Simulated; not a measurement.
Consider the formal exchange of groups at the Si–Si bond: `C[Si]1([SiH3])[BH][AlH]1` + `OCN[SiH3]` → `OC([SiH3])N[SiH3]` + `C[SiH]1[BH][AlH]1`.

Program: an electronic-structure code. Geometries: PBE0-D4/def2-TZVP. ΔE: electronic, gas phase. CCSD(T)/CBS adds triple-zeta CCSD(T) − MP2 to the extrapolated MP2 energy (def2 sets, frozen cores). DFT in def2-TZVPP. B3LYP here is the variant with VWN-RPA as its local correlation; programs differ in this. Each species was taken in one conformer, which may not be the lowest. Close contacts that the SMILES don't draw, and that count in the energies: H···Al 1.90 Å in `C[Si]1([SiH3])[BH][AlH]1`.

```
             level  ΔE (kJ/mol)  difference from CCSD(T)/CBS
            PBE-D4         85.7                          9.1
         r2SCAN-D4         83.9                          7.3
           PBE0-D4         88.2                         11.6
          B3LYP-D4         69.3                         -7.3
           ωB97X-V         75.1                         -1.5
           ωB97M-V         68.0                         -8.6
            B2PLYP         72.1                         -4.5
               PBE         86.8                         10.2
            r2SCAN         84.2                          7.6
              PBE0         89.0                         12.4
             B3LYP         70.8                         -5.8
     HF/def2-TZVPP         68.4                         -8.2
    MP2/def2-TZVPP         74.4                         -2.2
SCS-MP2/def2-TZVPP         70.5                         -6.1
   CCSD/def2-TZVPP         74.2                         -2.4
CCSD(T)/def2-TZVPP         76.1                         -0.5
     HF/def2-QZVPP         68.0                         -8.6
    MP2/def2-QZVPP         74.6                         -2.0
SCS-MP2/def2-QZVPP         70.8                         -5.8
      HF/CBS(def2)         68.0                         -8.6
     MP2/CBS(def2)         74.9                         -1.7
    CCSD/CBS(def2)         74.7                         -1.9
       CCSD(T)/CBS         76.6                            0
```

Largest T1 diagnostic among the species: 0.016.

In def2-TZVPP, CCSD(T) changes the Hartree–Fock value by +7.7 kJ/mol (the triples alone add +1.9 kJ/mol) and MP2 changes it by +6.0 kJ/mol.

CCSD(T)/CBS has its own doubt, a few kJ/mol and more with outer-core shells, so smaller differences from it don't rank the levels.

Wall-clock times of runs on species here (10 to 14 atoms): PBE-D4/def2-TZVPP single point (4 runs), 3.3 to 4.3 s each; B3LYP-D4/def2-TZVPP single point (4 runs), 5.5 to 8.5 s each; wB97X-V/def2-TZVPP single point (4 runs), 9 to 14 s each; wB97M-V/def2-TZVPP single point (4 runs), 14 to 21 s each; PBE0-D4/def2-TZVP relaxation (4 runs), 43 s to 2.4 min each; CCSD(T)/def2-TZVPP single point (4 runs), 88 s to 16 min each. They ran on 2 to 4 threads of Arm Neoverse V1 (where recorded). Some hosts were shared, and the program was a development build.
